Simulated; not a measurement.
Relaxation of W(O)F3 (intended: SMILES [O]=[W]([F])([F])[F]; all coordinates scaled by 1.25). Method: PBE0/def2-TZVP with def2 ECPs, unrestricted as run.

Input:
```yaml
crystal:
  periodic: [false, false, false]
  atoms:
    - { symbol: W, position_ang: [0.2004, 0.1754, 0.1214] }
    - { symbol: O, position_ang: [1.6152, 0.9799, -1.208] }
    - { symbol: F, position_ang: [1.2341, -1.7436, 0.9341] }
    - { symbol: F, position_ang: [-1.6389, -1.2363, -0.1166] }
    - { symbol: F, position_ang: [-1.4109, 1.8247, 0.2691] }
basis:
  gaussian: { orbitals: def2-TZVP }
hamiltonian:
  xc: pbe0
magnetization:
  spin_polarized: true
  initial_magnetization: 1
relax:
  f_tol: 0.004
  max_steps: 150
  escape_saddle: false
```

Output:

```
[...]
integrals: 0.07 GiB planned
1019 factors; their error is unknown
mean field: 0.83 GiB planned
mean field evaluation 1: about -11980.9925 eV, gradient 8.3e1 eV
mean field evaluation 2: about -11458.3561 eV, gradient 3.2e2 eV
mean field evaluation 4: about -11826.5730 eV, gradient 2.0e2 eV
mean field evaluation 8: about -12013.6600 eV, gradient 2.7e0 eV
mean field evaluation 16: about -12013.7926 eV, gradient 1.5e-5 eV
mean field evaluation 32: about -11966.2673 eV, gradient 2.1e2 eV
mean field evaluation 64: about -12013.7917 eV, gradient 5.4e-2 eV
mean field evaluation 96: about -12013.7926 eV, gradient 1.9e-4 eV
mean field evaluation 128: about -12012.1151 eV, gradient 1.5e1 eV
mean field evaluation 160: about -12013.5712 eV, gradient 3.8e-2 eV
mean field evaluation 192: about -12013.7699 eV, gradient 1.5e0 eV
mean field evaluation 224: about -12013.3082 eV, gradient 9.3e0 eV
mean field -12013.79261973 eV, -441.4987355341 hartree, gradient 3.6e-6 eV, S^2 1.326108; 13 other end points of the search recorded, 0 dependent functions left out
the calculation of the forces begins
reference -12013.79264400 eV, -441.4987364260 hartree; 25, 24 occupied and 139, 140 virtual orbitals, 1019 factors
relax step   1: F+E_penalty+E_count = -12013.79261973 eV  Δ(F+E_penalty+E_count) = +0.000e0 eV  max|allowed force component| = 5.430e0 eV/Å  Δτ_max = 0.0000 Å  (627 SCF iters, accepted)
these checks for a lower state are left out or cut short: starts, cluster_reference, orbital_swaps, neighbouring_geometries, increment
integrals: 0.07 GiB planned
1019 factors; their error is unknown
mean field: 0.85 GiB planned
mean field -12018.29476525 eV, -441.6641863303 hartree, gradient 2.6e-5 eV, S^2 0.777139; 0 other end points of the search recorded, 0 dependent functions left out
the calculation of the forces begins
reference -12018.29479095 eV, -441.6641872747 hartree; 25, 24 occupied and 139, 140 virtual orbitals, 1019 factors
relax step   2: F+E_penalty+E_count = -12018.29476525 eV  Δ(F+E_penalty+E_count) = -4.502e0 eV  max|allowed force component| = 6.132e0 eV/Å  Δτ_max = 0.1948 Å  (96 SCF iters, accepted)
these checks for a lower state are left out or cut short: starts, cluster_reference, orbital_swaps, neighbouring_geometries, increment
integrals: 0.07 GiB planned
1019 factors; their error is unknown
mean field: 0.87 GiB planned
mean field -12021.01843815 eV, -441.7642794631 hartree, gradient 2.5e-5 eV, S^2 0.755114; 0 other end points of the search recorded, 0 dependent functions left out
the calculation of the forces begins
reference -12021.01846561 eV, -441.7642804723 hartree; 25, 24 occupied and 139, 140 virtual orbitals, 1019 factors
relax step   3: F+E_penalty+E_count = -12021.01843815 eV  Δ(F+E_penalty+E_count) = -2.724e0 eV  max|allowed force component| = 4.025e0 eV/Å  Δτ_max = 0.1950 Å  (52 SCF iters, accepted)
these checks for a lower state are left out or cut short: starts, cluster_reference, orbital_swaps, neighbouring_geometries, increment
integrals: 0.07 GiB planned
1019 factors; their error is unknown
mean field: 0.89 GiB planned
mean field -12022.53574525 eV, -441.8200394705 hartree, gradient 2.1e-5 eV, S^2 0.753133; 0 other end points of the search recorded, 0 dependent functions left out
the calculation of the forces begins
reference -12022.53577708 eV, -441.8200406404 hartree; 25, 24 occupied and 139, 140 virtual orbitals, 1019 factors
relax step   4: F+E_penalty+E_count = -12022.53574525 eV  Δ(F+E_penalty+E_count) = -1.517e0 eV  max|allowed force component| = 4.737e-1 eV/Å  Δτ_max = 0.1949 Å  (47 SCF iters, accepted)
these checks for a lower state are left out or cut short: starts, cluster_reference, orbital_swaps, neighbouring_geometries, increment
integrals: 0.07 GiB planned
1019 factors; their error is unknown
mean field: 0.89 GiB planned
mean field evaluation 256: about -12022.6730 eV, gradient 3.7e-1 eV
mean field -12022.72767511 eV, -441.8270927629 hartree, gradient 2.4e-5 eV, S^2 0.752467; 0 other end points of the search recorded, 0 dependent functions left out
the calculation of the forces begins
reference -12022.72770846 eV, -441.8270939885 hartree; 25, 24 occupied and 139, 140 virtual orbitals, 1019 factors
relax step   5: F+E_penalty+E_count = -12022.72767511 eV  Δ(F+E_penalty+E_count) = -1.919e-1 eV  max|allowed force component| = 2.887e-1 eV/Å  Δτ_max = 0.2000 Å  (51 SCF iters, accepted)
these checks for a lower state are left out or cut short: starts, cluster_reference, orbital_swaps, neighbouring_geometries, increment
integrals: 0.07 GiB planned
1019 factors; their error is unknown
mean field: 0.89 GiB planned
mean field -12022.73701843 eV, -441.8274361234 hartree, gradient 2.6e-5 eV, S^2 0.752389; 0 other end points of the search recorded, 0 dependent functions left out
the calculation of the forces begins
reference -12022.73705218 eV, -441.8274373636 hartree; 25, 24 occupied and 139, 140 virtual orbitals, 1019 factors
relax step   6: F+E_penalty+E_count = -12022.73701843 eV  Δ(F+E_penalty+E_count) = -9.343e-3 eV  max|allowed force component| = 6.938e-2 eV/Å  Δτ_max = 0.0475 Å  (43 SCF iters, accepted)
these checks for a lower state are left out or cut short: starts, cluster_reference, orbital_swaps, neighbouring_geometries, increment
integrals: 0.07 GiB planned
1019 factors; their error is unknown
mean field: 0.89 GiB planned
mean field -12022.73737471 eV, -441.8274492167 hartree, gradient 2.3e-5 eV, S^2 0.752447; 0 other end points of the search recorded, 0 dependent functions left out
the calculation of the forces begins
reference -12022.73740832 eV, -441.8274504516 hartree; 25, 24 occupied and 139, 140 virtual orbitals, 1019 factors
relax step   7: F+E_penalty+E_count = -12022.73737471 eV  Δ(F+E_penalty+E_count) = -3.563e-4 eV  max|allowed force component| = 3.713e-2 eV/Å  Δτ_max = 0.0125 Å  (44 SCF iters, accepted)
these checks for a lower state are left out or cut short: starts, cluster_reference, orbital_swaps, neighbouring_geometries, increment
integrals: 0.07 GiB planned
1019 factors; their error is unknown
mean field: 0.89 GiB planned
mean field -12022.73752946 eV, -441.8274549034 hartree, gradient 2.2e-5 eV, S^2 0.752429; 0 other end points of the search recorded, 0 dependent functions left out
the calculation of the forces begins
reference -12022.73756311 eV, -441.8274561399 hartree; 25, 24 occupied and 139, 140 virtual orbitals, 1019 factors
relax step   8: F+E_penalty+E_count = -12022.73752946 eV  Δ(F+E_penalty+E_count) = -1.547e-4 eV  max|allowed force component| = 5.705e-3 eV/Å  Δτ_max = 0.0061 Å  (42 SCF iters, accepted)
these checks for a lower state are left out or cut short: starts, cluster_reference, orbital_swaps, neighbouring_geometries, increment
integrals: 0.07 GiB planned
1019 factors; their error is unknown
mean field: 0.89 GiB planned
mean field evaluation 288: about -12022.7375 eV, gradient 4.3e-5 eV
mean field -12022.73753221 eV, -441.8274550045 hartree, gradient 2.7e-5 eV, S^2 0.752431; 0 other end points of the search recorded, 0 dependent functions left out
the calculation of the forces begins
reference -12022.73756585 eV, -441.8274562406 hartree; 25, 24 occupied and 139, 140 virtual orbitals, 1019 factors
relax step   9: F+E_penalty+E_count = -12022.73753221 eV  Δ(F+E_penalty+E_count) = -2.751e-6 eV  max|allowed force component| = 1.070e-3 eV/Å  Δτ_max = 0.0006 Å  (34 SCF iters, accepted)
integrals: 0.07 GiB planned
1019 factors; their error is unknown
mean field: 0.89 GiB planned
mean field -12022.73753221 eV, -441.8274550045 hartree, gradient 2.7e-5 eV, S^2 0.752431; 3 other end points of the search recorded, 0 dependent functions left out
the calculation of the forces begins
reference -12022.73756585 eV, -441.8274562406 hartree; 25, 24 occupied and 139, 140 virtual orbitals, 1019 factors
Total energy: -12022.73756585 eV, -441.8274562406 hartree
Atom 0 at     0.067541     0.048559    -0.007602 Å, force    -0.001070    -0.000373    -0.000400 eV/Å
Atom 1 at     1.209037     0.699987    -1.066392 Å, force    -0.000187    -0.000294     0.000613 eV/Å
Atom 2 at     1.051172    -1.177029     0.959359 Å, force    -0.000087     0.000475    -0.000378 eV/Å
Atom 3 at    -1.380385    -1.087920    -0.346368 Å, force     0.000892     0.000695     0.000309 eV/Å
Atom 4 at    -0.947465     1.516504     0.461003 Å, force     0.000452    -0.000502    -0.000144 eV/Å
Dipole moment:    -0.072969    -0.034617     0.107995 e Å
```

Vibrations at the relaxed geometry, end of the output:

```
integrals: 0.07 GiB planned
1019 factors; their error is unknown
mean field: 0.89 GiB planned
mean field -12022.73750959 eV, -441.8274541733 hartree, gradient 2.2e-6 eV, S^2 0.752430; 0 other end points of the search recorded, 0 dependent functions left out
the calculation of the forces begins
reference -12022.73754327 eV, -441.8274554109 hartree; 25, 24 occupied and 139, 140 virtual orbitals, 1019 factors
Total energy: -12022.73755193 eV, -441.8274557292 hartree
Atom 0 at     0.067541     0.048559    -0.007602 Å, force    -0.000778    -0.000113     0.000219 eV/Å
Atom 1 at     1.209037     0.699987    -1.066391 Å, force    -0.000346    -0.000451     0.000281 eV/Å
Atom 2 at     1.051172    -1.177029     0.959359 Å, force    -0.000236     0.000436    -0.000417 eV/Å
Atom 3 at    -1.380385    -1.087920    -0.346368 Å, force     0.000990     0.000714     0.000073 eV/Å
Atom 4 at    -0.947465     1.516504     0.461003 Å, force     0.000370    -0.000587    -0.000156 eV/Å
Dipole moment:    -0.072970    -0.034618     0.107996 e Å
Vibrations: 64.02 154.01 200.54 223.70 286.86 663.11 701.35 705.65 1060.74 cm⁻¹, zero-point energy 0.251687 eV
```

Outcome: the intended bonds are there; minimum. Spin–orbit coupling is left out, which matters for heavy atoms. The multiplicity was held at 2; other spin states were not compared, and one may lie lower. <S²> = 0.75. Bonds are judged by distance (1.2 times the sum of covalent radii, 1.32 for bridging hydrogen, 1.5 where pieces are held stiffly; atoms across a flat four-ring of two O, N, S or halogen bridges, and doubly bridged s-block atoms, are not joined).
